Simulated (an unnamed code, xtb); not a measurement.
**A geometry optimisation of CH6BInSi with r2SCAN-D4/def2-SVP**

The starting geometry of this gas-phase singlet was built from a drawn formula by distance geometry; its bonds are those of `[InH2][B]1C[SiH2]1`.

```xyz
10

C     0.2914    0.7258    1.8007
B    -1.1751    0.3759    1.3330
In   -3.4583   -0.3573    1.1084
Si    0.2274    0.1869   -0.0008
H    -3.7027   -1.7547   -0.1278
H    -4.9763    0.6258    0.5564
H     0.6969    0.0562    2.5539
H     0.5332    1.8153    1.9753
H     0.1604    1.1646   -1.0931
H     0.5521   -1.1882   -0.3091
```

Q: Where would you expect an optimisation with r2SCAN-D4/def2-SVP to take it?

A: It keeps its bonds, and is `[InH2][B]1C[SiH2]1`.

The energy falls by 1.13 eV over 19 steps:

```tsv
step	E − E(last) (eV)
1	1.133
3	0.256
5	0.090
7	0.061
9	0.039
11	0.018
13	0.003
15	0.001
17	0.000
19	0.000
```

Final geometry (Å):

```yaml
atoms:
  - { symbol: C, position_ang: [-0.1073, 0.6367, 1.7210] }
  - { symbol: B, position_ang: [-1.3760, 0.5557, 0.9128] }
  - { symbol: In, position_ang: [-3.3917, -0.3570, 0.8983] }
  - { symbol: Si, position_ang: [0.1767, 0.3354, -0.2379] }
  - { symbol: H, position_ang: [-3.6224, -2.0740, 0.7677] }
  - { symbol: H, position_ang: [-4.8405, 0.5969, 0.8499] }
  - { symbol: H, position_ang: [0.0445, 0.0845, 2.6597] }
  - { symbol: H, position_ang: [0.5785, 1.4995, 1.6706] }
  - { symbol: H, position_ang: [1.1885, 1.3628, -0.6008] }
  - { symbol: H, position_ang: [0.4985, -0.9903, -0.8443] }
```

From the same start GFN2-xTB ends elsewhere, differing in C1–Si4 (3.16 against 2.00 Å here).

The end wasn't checked by frequencies. Atoms past krypton carry core potentials, without spin–orbit terms. Run with the unnamed code, 49 s on 2 threads of Intel(R) Xeon(R) Platinum 8259CL CPU @ 2.50GHz (Skylake/Cascade Lake) (shared host).
